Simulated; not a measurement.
Worked example: C4H9Cl + C2H7NZn → C4H11N + C2H5ClZn

Species: C4H9Cl (1-chlorobutane) `CCCCCl`, singlet; C2H7NZn `C[CH2][Zn][NH2]`, singlet; C4H11N (butylamine) `CCCCN`, singlet; C2H5ClZn `C[CH2][Zn][Cl]`, singlet. The partners trade Cl for NH2: C–Cl and Zn–NH2 bonds give way to C–NH2 and Zn–Cl.

Shapes, held fixed at every level: PBE0-D4/def2-TZVP. Flexible molecules stand in one conformer, not always the lowest. Programs: an electronic-structure code. Electronic energies: no zero-point or thermal term.

At wB97X-V/def2-TZVPP; 1 Eh = 2625.50 kJ/mol:

```
 species   energy (Eh)
  C4H9Cl   -618.014271
 C2H7NZn  -1914.419489
  C4H11N   -213.820300
C2H5ClZn  -2318.656036
```

Question: Work out ΔE of the reaction at this level.

Answer: 
1. Products less reactants: (-213.820300) + (-2318.656036) − [(-618.014271) + (-1914.419489)] = -0.042576 Eh = -111.8 kJ/mol.

Other levels give -137.6 (HF/def2-TZVPP) to -102.2 kJ/mol (PBE-D4/def2-TZVPP). No measured value is set beside it here. Relativity is left out for Zn.

Timing: 31 timed runs behind this (inputs of 9 to 16 atoms) took 1.6 s to 3.3 min of wall time each (median 4.6 s), on 4 threads of various Arm Neoverse and Intel Xeon processors. The hosts were shared, and the program was a development build.
